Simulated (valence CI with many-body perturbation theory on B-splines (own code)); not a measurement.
Es16+: calculated level list

Computed by configuration interaction combined with many-body perturbation theory (CI+MBPT): five valence electrons over a frozen Dirac-Fock core [Xe] 4f14 5d10, a basis of 7 s, 7 p, 7 d, 7 f, 4 g, 2 h functions for each j, with the one-electron correlation potential Σ1 (screened to all orders), the two-electron term Σ2, the three-electron term Σ3, Breit, model QED; selected single and double excitations, second order for the rest, scaled by the run's own slope (own B-spline code, finite nucleus).

No measured spectrum was set against this ion. As an estimate, terms of the open shell hold to a few per cent of their energy, and close levels can change places; configurations with another count of f electrons can be misplaced by thousands of cm⁻¹. Among the levels kept, up to 1500 cm⁻¹ of a level comes from second order outside the variational space, and about a tenth of that is noise between levels of different J, which matters for small intervals. The lowest computed level is not the ground level that NIST lists (°, for many ions itself from theory).

Levels 91 to 135 of 233, with energies above the lowest level, (5f5/2^2 6s^2 6p1/2) J=9/2. "Leading %" is the weight of the configuration and term that name the level; weights of strongly mixed levels are sums over their largest components and can fall short. In the jj column 3d3/2^4 stands for four electrons in 3d with j = 3/2. Lifetimes count E1, E2, E3, M1 and M2 decay at the calculated energies, and are blank where another channel may lead or the interval is too uncertain; long ones can be off by a factor of two.

```tsv
No.	Configuration	Term	J	E (cm⁻¹)	Leading %	Lifetime	g	Second component	Leading jj
91	5f2 6s2 6p	2H°	11/2	248130	42	8.85 μs	1.113	16 % 5f2 6s2 6p 4H°	5f5/2 5f7/2 6s^2 6p3/2 (80 %)
92	5f3 6s 6p	6G	3/2	249340	29	646 ps	0.598	7 % 5f2 6s 6p2 6G	5f5/2^2 5f7/2 6s 6p1/2 (57 %)
93	5f4 6s	6I	7/2	249620	43	581 ps	0.604	11 % 5f2 6s 6p2 6I	5f5/2^2 6s 6p1/2^2 (32 %)
94	5f3 6s 6p	4H	9/2	249740	15	1.34 ns	1.042	9 % 5f3 6s 6p 6K	5f5/2^2 5f7/2 6s 6p1/2 (53 %)
95	5f3 6s 6p	6P	3/2	250120	35	936 ps	1.712	18 % 5f3 6s 6p 4P	5f5/2^2 5f7/2 6s 6p1/2 (46 %)
96	5f3 6s 6p	6G	5/2	250220	30	1.19 ns	0.988	12 % 5f3 6s 6p 6F	5f5/2^2 5f7/2 6s 6p1/2 (76 %)
97	5f2 6s2 6p	4D°	3/2	250710	39	12.8 μs	1.142	13 % 6s2 6p3 2P°	5f5/2 5f7/2 6s^2 6p3/2 (30 %)
98	5f2 6s2 6p	4G°	5/2	250710	24	8.60 μs	0.898	21 % 5f2 6s2 6p 4F°	5f5/2^2 6s^2 6p3/2 (50 %)
99	5f2 6s2 6p	4G°	9/2	252050	22	9.19 μs	1.108	14 % 5f2 6s2 6p 2H°	5f5/2 5f7/2 6s^2 6p3/2 (65 %)
100	5f3 6s 6p	6H	7/2	252760	16	1.60 ns	0.942	13 % 5f3 6s 6p 6G	5f5/2^2 5f7/2 6s 6p1/2 (73 %)
101	5f2 6s2 6p	4I°	13/2	253650	65	7.85 μs	1.129	22 % 5f2 6s2 6p 4H°	5f5/2 5f7/2 6s^2 6p3/2 (90 %)
102	5f 6s2 6p2	4D°	7/2	254000	22	7.35 μs	1.070	17 % 5f2 6s2 6p 2G°	5f7/2 6s^2 6p1/2 6p3/2 (43 %)
103	5f 6s2 6p2	2D°	3/2	254940	22	17.5 μs	1.204	19 % 5f 6s2 6p2 4D°	5f5/2 6s^2 6p1/2 6p3/2 (50 %)
104	5f 6s2 6p2	4G°	9/2	255490	25	7.18 μs	1.131	17 % 5f2 6s2 6p 4G°	5f5/2 5f7/2 6s^2 6p3/2 (53 %)
105	5f4 6s	6I	9/2	255590	58	638 ps	0.909	7 % 5f4 6s 4H	5f5/2^3 5f7/2 6s (40 %)
106	5f3 6s 6p	6G	7/2	256230	31	1.03 ns	1.057	24 % 5f3 6s 6p 6H	5f5/2^2 5f7/2 6s 6p1/2 (56 %)
107	5f3 6s 6p	4D	1/2	256610	47	421 ps	0.011	34 % 5f3 6s 6p 6F	5f5/2^3 6s 6p1/2 (69 %)
108	5f4 6s	6I	11/2	256630	26	610 ps	1.101	10 % 5f2 6s 6p2 4H	5f5/2 5f7/2 6s 6p1/2^2 (33 %)
109	5f2 6s2 6p	4G°	7/2	257570	40	8.03 μs	1.019	10 % 5f2 6s2 6p 2G°	5f5/2 5f7/2 6s^2 6p3/2 (72 %)
110	5f3 6s 6p	6F	1/2	258050	34	2.62 ns	-0.283	28 % 5f4 6s 6F	5f5/2^2 5f7/2 6s 6p1/2 (51 %)
111	5f3 6s 6p	6G	3/2	258100	12	453 ps	0.723	10 % 5f3 6s 6p 4F	5f5/2^3 6s 6p1/2 (35 %)
112	5f3 6s 6p	4K	15/2	258480	25	1.19 ns	1.123	22 % 5f3 6s 6p 6I	5f5/2^2 5f7/2 6s 6p1/2 (54 %)
113	5f2 6s2 6p	2I°	11/2	258850	45	7.48 μs	1.069	25 % 5f2 6s2 6p 4G°	5f5/2 5f7/2 6s^2 6p3/2 (74 %)
114	5f2 6s2 6p	4F°	7/2	258870	41	8.08 μs	1.144	10 % 5f 6s2 6p2 2F°	5f5/2 5f7/2 6s^2 6p3/2 (71 %)
115	5f3 6s 6p	4D	3/2	259030	21	710 ps	1.135	12 % 5f3 6s 6p 6F	5f5/2^3 6s 6p1/2 (39 %)
116	5f2 6s2 6p	4D°	5/2	259170	20	7.45 μs	1.029	18 % 5f2 6s2 6p 2F°	5f5/2 5f7/2 6s^2 6p3/2 (71 %)
117	5f2 6s 6p2	4F	5/2	259850	7	498 ps	1.256	7 % 5f2 6s 6p2 6G	5f5/2^2 5f7/2 6s 6p1/2 (43 %)
118	5f 6s2 6p2	2D°	5/2	260820	40	11.6 μs	1.207	28 % 5f 6s2 6p2 4D°	5f7/2 6s^2 6p1/2 6p3/2 (80 %)
119	5f2 6s 6p2	4F	7/2	260940	10	485 ps	1.245	9 % 5f4 6s 6F	5f5/2 5f7/2 6s 6p1/2^2 (36 %)
120	5f4 6s	6F	5/2	261230	11	495 ps	1.098	9 % 5f3 6s 6p 4F	5f5/2^3 6s 6p1/2 (33 %)
121	5f2 6s2 6p	2D°	3/2	261350	23	8.74 μs	1.021	22 % 5f2 6s2 6p 4D°	5f5/2 5f7/2 6s^2 6p3/2 (63 %)
122	5f2 6s2 6p	4D°	1/2	261380	44	11.4 μs	0.306	27 % 5f 6s2 6p2 2P°	5f5/2 6s^2 6p1/2 6p3/2 (45 %)
123	5f4 6s	6I	11/2	262040	25	526 ps	1.006	13 % 5f3 6s 6p 4K	5f5/2^2 5f7/2 6s 6p1/2 (53 %)
124	5f2 6s2 6p	2G°	9/2	262070	33	8.58 μs	1.080	21 % 5f2 6s2 6p 4G°	5f5/2 5f7/2 6s^2 6p3/2 (67 %)
125	5f3 6s 6p	6H	13/2	262800	23	622 ps	1.126	15 % 5f3 6s 6p 4I	5f5/2^2 5f7/2 6s 6p1/2 (66 %)
126	5f 6s2 6p2	2F°	7/2	263360	43	11.8 μs	1.141	12 % 5f 6s2 6p2 4D°	5f7/2 6s^2 6p1/2 6p3/2 (57 %)
127	5f3 6s 6p	6D	9/2	263820	12	660 ps	1.135	7 % 5f3 6s 6p 6H	5f5/2^2 5f7/2 6s 6p1/2 (39 %)
128	5f4 6s	6I	11/2	264320	30	702 ps	1.048	7 % 5f3 6s 6p 4K	5f5/2^2 5f7/2 6s 6p1/2 (35 %)
129	5f3 6s 6p	6G	9/2	264890	16	692 ps	1.170	10 % 5f3 6s 6p 4G	5f5/2^2 5f7/2 6s 6p1/2 (39 %)
130	5f3 6s 6p	4I	9/2	266250	10	407 ps	1.053	7 % 5f3 6s 6p 6D	5f5/2^2 5f7/2 6s 6p1/2 (47 %)
131	5f 6s2 6p2	2G°	7/2	266430	15	7.51 μs	1.135	13 % 5f2 6s2 6p 2F°	5f5/2 5f7/2 6s^2 6p3/2 (57 %)
132	5f 6s2 6p2	4F°	9/2	266560	23	8.56 μs	1.202	15 % 5f2 6s2 6p 4F°	5f5/2 5f7/2 6s^2 6p3/2 (52 %)
133	5f3 6s 6p	6G	3/2	266570	14	557 ps	0.608	13 % 5f3 6s 6p 4F	5f5/2^3 6s 6p1/2 (36 %)
134	5f3 6s 6p	4F	7/2	266580	14	480 ps	1.241	9 % 5f3 6s 6p 6D	5f5/2^2 5f7/2 6s 6p1/2 (37 %)
135	5f4 6s	6F	7/2	267260	18	1.12 ns	1.117	16 % 5f4 6s 4G	5f5/2^3 5f7/2 6s (41 %)
```

Where two levels of one J and parity lie close, their mixing, g and order are uncertain.

Run time: the run behind this needed 23 min of wall time on one thread of Intel Xeon at 2.3 GHz. The host was shared with other jobs.
